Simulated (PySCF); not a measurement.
## How methods differ on the ionisation energy of No⁹⁴⁺

No⁹⁴⁺ [He] 2s2 2p4 [2p1/2^2 2p3/2^2, M_J = 2] → No⁹⁵⁺ [He] 2s2 2p3 [2p1/2^2 2p3/2^1, M_J = 3/2], as a difference of total energies. Computed with PySCF 2.14 in an uncontracted even-tempered set (16 s from 100 bohr⁻², ratio 2.4; 14 p from 130 bohr⁻², ratio 2.4; 5 d from 440 bohr⁻², ratio 2.6; 4 f from 660 bohr⁻², ratio 2.6), with the two-component X2C-1e Hamiltonian. Correlated levels: nothing frozen; the 26 highest virtual spinors dropped. "Screened" scales the spin-orbit matrix elements by Boettger's factors to mimic the two-electron term; Breit and QED terms are absent.

| method | ionisation energy (eV) |
| --- | --- |
| GHF (spin-free) | 34338.3 |
| GMP2 (spin-free) | 34340.4 |
| GHF (screened spin-orbit) | 32742.4 |
| GMP2 (screened spin-orbit) | 32743.4 |

For this ion Breit and QED terms and the two-electron picture change, all absent here, outweigh the correlation shift from GHF to GMP2.

The spin-free rows relax to the high-spin LS determinant and lack the spin-orbit shift.

The labels give the starting determinants; with spin-orbit coupling the two ends relaxed to ⟨J²⟩ = 6.00, ⟨L²⟩ = 3.40, ⟨S²⟩ = 1.42 and ⟨J²⟩ = 3.75, ⟨L²⟩ = 2.69, ⟨S²⟩ = 1.47.

For comparison: 32700 ± 400 eV (theoretical estimate listed by NIST; NIST Atomic Spectra Database, ionization energies).
